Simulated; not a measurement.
Removal energies from the roentgenium ion Rg35+, [Xe] 4f14 5d(3/2: 4, 5/2: 4), by Delta-SCF beside the eigenvalue of the level emptied. All-electron calculation, Dirac Kohn-Sham, PBE, spin-unpolarised, spherical densities, finite nucleus; Fermi nuclear charge, rms radius of each element as measured or else 0.836 A^(1/3) + 0.57 fm. Program: a radial shooting solver on a logarithmic mesh with Libxc functionals. Sub-shells are occupied by j as written (lower j first in brackets).

| removed from | final configuration | Delta-SCF (eV) | -eigenvalue (eV) |
|---|---|---|---|
| 5d5/2 | [Xe] 4f14 5d(3/2: 4, 5/2: 3) | 1223.3 | 1202.6 |
| 5d3/2 | [Xe] 4f14 5d(3/2: 3, 5/2: 4) | 1260.8 | 1239.5 |
| 5p3/2 | [Kr] 4d10 4f14 5s2 5p(1/2: 2, 3/2: 3) 5d(3/2: 4, 5/2: 4) | 1422.4 | 1400.6 |
| 5p1/2 | [Kr] 4d10 4f14 5s2 5p(1/2: 1, 3/2: 4) 5d(3/2: 4, 5/2: 4) | 1653.2 | 1628.6 |

Timing: 5 timed runs behind this took 0.15 to 0.16 s of wall time each (median 0.15 s), on one thread (processor not recorded).
